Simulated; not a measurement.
Reaction (redistribution): `C[SiH2][Al]1[CH2][SiH2]1` + `N[BH][GeH3]` → `[GeH3][Al]1[CH2][SiH2]1` + `C[SiH2]BN`

Gas-phase electronic energies from the program, PBE0-D4/def2-TZVP geometries. CCSD(T)/CBS adds triple-zeta CCSD(T) − MP2 to the extrapolated MP2 energy (def2 sets, frozen cores). DFT in def2-TZVPP. For Ge outer-core shells are correlated without core-valence functions, which leaves a few kJ/mol of doubt a bond. Scalar relativity is left out up to krypton. Each species was taken in one conformer, which may not be the lowest.

`C[SiH2][Al]1[CH2][SiH2]1`:

```xyz
14

C     0.279   -2.524    1.582
Si    1.281   -1.190    0.719
Al   -0.082    0.555   -0.327
C     0.040    2.129   -1.496
Si   -1.815    1.959   -1.038
H    -0.370   -3.042    0.872
H     0.938   -3.262    2.044
H    -0.353   -2.091    2.360
H     2.160   -1.803   -0.320
H     2.183   -0.517    1.701
H     0.295    2.037   -2.553
H     0.530    3.015   -1.084
H    -2.700    1.634   -2.190
H    -2.387    3.100   -0.271
```

`N[BH][GeH3]`:

Cartesian coordinates in Å:
```
N 0.863 0.781 1.173
B 0.825 -0.109 0.114
Ge -0.952 -0.494 -0.862
H 0.055 1.274 1.517
H 1.708 0.998 1.677
H 1.848 -0.641 -0.212
H -0.882 -0.125 -2.356
H -2.130 0.302 -0.255
H -1.336 -1.986 -0.797
```

`[GeH3][Al]1[CH2][SiH2]1`:

Z-matrix (Å, degrees):
```
Ge
Al 1 2.471
H 1 1.541 2 109.9
H 1 1.540 2 112.8 3 120.4
H 1 1.540 2 110.8 3 -118.5
C 2 1.959 1 142.3 3 -116.6
Si 2 2.335 1 165.5 3 57.8
H 6 1.097 2 110.3 1 -74.1
H 6 1.089 2 128.1 1 62.8
H 7 1.488 2 130.2 1 87.4
H 7 1.489 2 118.5 1 -77.1
```

`C[SiH2]BN`:

```xyz
12

C     1.915    0.578   -0.288
Si    0.570   -0.600    0.299
B    -1.237   -0.160   -0.483
N    -2.335    0.061    0.335
H     1.692    1.605    0.012
H     2.887    0.306    0.128
H     1.993    0.556   -1.378
H     0.515   -0.569    1.796
H     0.959   -1.993   -0.076
H    -1.413   -0.075   -1.668
H    -3.253    0.278   -0.017
H    -2.294    0.014    1.340
```

```json
{"level": "PBE0-D4", "ΔE (kJ/mol)": "-9.7", "difference from CCSD(T)/CBS": "0.4"}
{"level": "ωB97M-V", "ΔE (kJ/mol)": "-12.2", "difference from CCSD(T)/CBS": "-2.1"}
{"level": "B2PLYP", "ΔE (kJ/mol)": "-11.7", "difference from CCSD(T)/CBS": "-1.6"}
{"level": "PBE", "ΔE (kJ/mol)": "-9.5", "difference from CCSD(T)/CBS": "0.6"}
{"level": "r2SCAN", "ΔE (kJ/mol)": "-10.8", "difference from CCSD(T)/CBS": "-0.7"}
{"level": "HF/def2-TZVPP", "ΔE (kJ/mol)": "-12.9", "difference from CCSD(T)/CBS": "-2.8"}
{"level": "SCS-MP2/def2-TZVPP", "ΔE (kJ/mol)": "-10.4", "difference from CCSD(T)/CBS": "-0.3"}
{"level": "CCSD(T)/def2-TZVPP", "ΔE (kJ/mol)": "-9.6", "difference from CCSD(T)/CBS": "0.5"}
{"level": "HF/CBS(def2)", "ΔE (kJ/mol)": "-13.4", "difference from CCSD(T)/CBS": "-3.3"}
{"level": "MP2/CBS(def2)", "ΔE (kJ/mol)": "-10.6", "difference from CCSD(T)/CBS": "-0.5"}
{"level": "CCSD(T)/CBS", "ΔE (kJ/mol)": "-10.1", "difference from CCSD(T)/CBS": "0"}
```

Largest T1 diagnostic among the species: 0.013.

CCSD(T)/CBS has its own doubt, a few kJ/mol and more with outer-core shells, so smaller differences from it don't rank the levels.

Wall times of runs on species here (9 to 14 atoms): PBE0-D4/def2-TZVPP single point (4 runs), 1.1 to 7 s each on 2 to 4 threads; B97M-V/def2-TZVPP single point (2 runs), 3 to 15 s each on 2 threads; wB97M-V/def2-TZVPP single point (4 runs), 3.9 to 22 s each on 2 to 4 threads; PBE0-D4/def2-TZVP relaxation (4 runs), 7.5 to 66 s each on 2 to 4 threads; PBE0-D4/def2-TZVP vibrational analysis (2 runs), 37 s to 3.2 min each on 2 threads; CCSD(T)/def2-TZVPP single point (4 runs), 22 s to 15 min each on 2 to 4 threads. They ran on various AMD EPYC and Arm Neoverse processors. The hosts were shared, so the times are rough. The program was a development build.
